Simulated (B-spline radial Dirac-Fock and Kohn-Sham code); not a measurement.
# Core and valence levels of U

System: neutral uranium, configuration [Rn] 5f3 6d1 7s2; nuclear rms radius 5.8571 fm (A = 238).

Input file task.json (cfg lists n, l and occupation; rrms is the nuclear radius in fm):

```json
{"items": [{
  "Z": 92,
  "q": 0,
  "cfg": [[1, 0, 2], [2, 0, 2], [2, 1, 6], [3, 0, 2], [3, 1, 6], [3, 2, 10], [4, 0, 2], [4, 1, 6], [4, 2, 10], [4, 3, 14], [5, 0, 2], [5, 1, 6], [5, 2, 10], [5, 3, 3], [6, 0, 2], [6, 1, 6], [6, 2, 1], [7, 0, 2]],
  "A": 238,
  "rrms": 5.8571,
  "do": ["binding"],
  "screen": [6, 2]
}]}
```

Command: `python xray_run.py task.json out`

Method: Dirac-Fock ΔSCF + Breit + QED. Computed with a radial finite-basis atomic code. The model has no electron correlation. Energies are counted from the vacuum level.

All terms are in eV, carry their sign (relaxation lowers the binding energy) and add up to the binding energy; ⟨r⟩ is the mean radius of the orbital in the initial state.

```
subshell  −ε (Koopmans)  relaxation    Gaunt  retardation      QED  binding energy  ⟨r⟩ (bohr)
       K       116440.0     -106.28  -531.09        51.31  -256.09        115597.9       0.014
      L1        21936.1      -64.36   -64.42         4.99   -42.33         21770.0       0.057
      L2        21126.3      -70.18  -108.81        10.42    -3.27         20954.4       0.046
      L3        17294.8      -64.11   -68.98        16.42    -5.48         17172.6       0.056
      M1         5622.0      -37.20   -12.66         0.97    -9.95          5563.2       0.147
      M2         5254.5      -38.80   -21.47         1.68    -1.05          5194.9       0.138
      M3         4362.6      -35.45   -13.12         3.30    -1.46          4315.9       0.157
      M4         3782.9      -39.17    -9.54         0.93     0.71          3735.8       0.135
      M5         3603.3      -38.07    -6.66         1.01     0.26          3559.9       0.141
      N1         1478.2      -18.13    -2.84         0.21    -2.62          1454.8       0.320
      N2         1311.4      -18.30    -4.95         0.37    -0.21          1288.3       0.318
      N3         1076.0      -16.53    -2.70         0.78    -0.32          1057.2       0.353
      N4          809.1      -16.80    -1.50         0.12     0.22           791.1       0.351
      N5          765.5      -16.28    -0.81         0.14     0.11           748.6       0.361
      N6          413.7      -17.07     0.16        -0.10     0.20           396.9       0.351
      N7          402.5      -16.79     0.46        -0.10     0.16           386.3       0.357
      O1          342.8       -8.20    -0.57         0.03    -0.62           333.4       0.672
      O2          275.6       -7.91    -1.00         0.06    -0.02           266.7       0.700
      O3          220.2       -7.05    -0.47         0.16    -0.04           212.8       0.775
      O4          118.4       -6.26    -0.13         0.00     0.07           112.1       0.870
      O5          110.0       -6.00     0.00         0.01     0.05           104.0       0.898
    O6,7           9.02       -3.24     0.12        -0.02     0.04            5.91       1.463
      P1          58.17       -2.68    -0.09         0.00    -0.12           55.29       1.497
      P2          36.55       -2.41    -0.15         0.01     0.01           34.01       1.664
      P3          26.79       -1.91    -0.05         0.02     0.00           24.86       1.898
    P4,5           5.09       -0.60     0.01         0.00     0.01            4.51       3.292
      Q1           5.51       -0.25    -0.01         0.00    -0.01            5.24       4.342
```

For the deepest level, K (1s), the Breit terms make up -0.415 % of the binding energy, QED -0.222 % and orbital relaxation -0.092 %.

Spin-orbit splittings: 2p 3781.8 eV, 3p 879.0 eV, 3d 176.0 eV, 4p 231.1 eV, 4d 42.50 eV, 4f 10.67 eV, 5p 53.91 eV, 5d 8.06 eV.

Going to the tabulated ground configuration of the next ion removes an electron from P4,5 (6d), computed at 4.51 eV. NIST lists 6.19405 eV as the ionisation energy of this species (measured), +1.68 eV from the computed value. Where a p, d or f shell is open in either ion the computed value averages over both j values and all terms, while the table refers to the lowest levels; that difference holds spin-orbit splitting (largest in heavy or highly charged ions), term energies where several electrons share open shells, and correlation, and it can reach 10 % or more.
